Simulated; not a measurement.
The numbers below are computed, except where a source is named.
Species: Lr97+. Configuration: [He] 2s2 2p2. Code: a radial shooting solver on a logarithmic mesh with Libxc functionals. Model: Dirac Kohn-Sham, BLYP, spin-unpolarised, spherical densities, point nucleus; open shells are shared between the two j in proportion to 2j + 1.

Normalised radial functions P(r) = r R(r) (large component), r in bohr:

```
   r/bohr * 1s1/2, o 2s1/2, + 2p1/2 (the largest magnitude, 7.44, reaches the edge; | marks zero, & curves that meet)
 0.001133                             | +   o        *
 0.001395                             | +    o         *
 0.001731                             | +     o         *
 0.002131                             |  +     o          *
 0.002624                             |  +     o            *
 0.003256                             |   +     o             *
 0.004009                             |    +    o              *
 0.004936                             |     +   o               *
 0.006078                             |      + o                 *
 0.007543                             |       &                  *
 0.009287                             |     o   +               *
  0.01143                             |  o        +           *
  0.01419                            o|            +       *
  0.01747                        o    |              + *
  0.02151                   o         |            *  +
  0.02649                o            |        *       +
  0.03287             o               |    *           +
  0.04047            o                |  *           +
  0.04983             o               |*           +
  0.06185                 o           *        +
  0.07614                     o       *     +
  0.09375                        o    *  +
   0.1154                           o *+
   0.1433                            o&
   0.1764                             &
   0.2172                             &
   0.2695                             &
   0.3318                             &
```

1s1/2: eigenvalue -167644 eV, 0 radial nodes, <r> = 0.0113 bohr, 90 % of the charge inside 0.0213 bohr. 2s1/2: eigenvalue -42195 eV, 1 radial node at r = 0.0134 bohr, <r> = 0.0456 bohr, 90 % of the charge inside 0.0729 bohr. 2p1/2: eigenvalue -41629 eV, 0 radial nodes, <r> = 0.0361 bohr, 90 % of the charge inside 0.0620 bohr.

Time and hardware: the run behind this took 0.05 s on one thread (processor not recorded).
